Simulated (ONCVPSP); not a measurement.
## Zr (Z = 40): ONCV pseudisation with PBE, scalar-relativistic reference atom.

```json
{"Element": "zirconium (Zr)", "Generator": "ONCVPSP 4.0.1", "Type": "optimised norm-conserving Vanderbilt (ONCV)", "Functional": "PBE", "Relativity": "scalar-relativistic", "Frozen core": "[Ar] 3d10 4s2", "Valence charge": "10", "Reference configuration": "4p6 4d2 5s2", "Partial waves": "5s: rc 3.05 bohr, ncon 5, nbas 8, qcut 2.5 1/bohr, 1 projector; 4p: rc 1.35 bohr, ncon 3, nbas 7, qcut 5.1 1/bohr, 1 projector; 4d: rc 2.70 bohr, ncon 5, nbas 10, qcut 5.6 1/bohr, 2 projectors, debl 0.9 Ha", "Local potential": "polynomial inside 1.30 bohr (lpopt 5, dvloc0 6 Ha)", "Core correction": "Teter function, fcfact 2.75, rcfact 1.15"}
```

All-electron outer shells of the reference configuration (PBE, scalar-relativistic, ld1.x):

```csv
shell,level (eV),outermost node (bohr),outermost maximum (bohr)
4s,-54.50,0.55,1.08
4p,-32.46,0.56,1.17
5s,-4.44,1.47,3.15
4d,-3.60,0.58,1.59
```

Question: Does the generator finish with these settings?

Answer: Yes, a potential is produced and its reference levels are reproduced.

Question: Estimate the cutoffs (Ha) at which the residual kinetic energy of the hardest occupied pseudo-wave falls to 1 and 0.1 mHa per electron.

Answer: 49 Ha and 106 Ha.

Question: What does a ghost test show?

Answer: Ghosts flagged at negative energy: s at -36.8 eV; no localised positive-energy state flagged. A true bound ghost makes a file unfit for plane-wave use.

Question: Which valence shell sets the plane-wave cutoff?

Answer: 4p: 49 Ha for 1 mHa per electron, against 11 Ha for 4d.

Its largest configuration-test error is -7.0 meV (4p6 4d2.5 5s1.5). 3 of 4 tests not solved or not reliable.

The ONCVPSP run behind this took 2.3 s of wall time on one thread (processor not recorded).
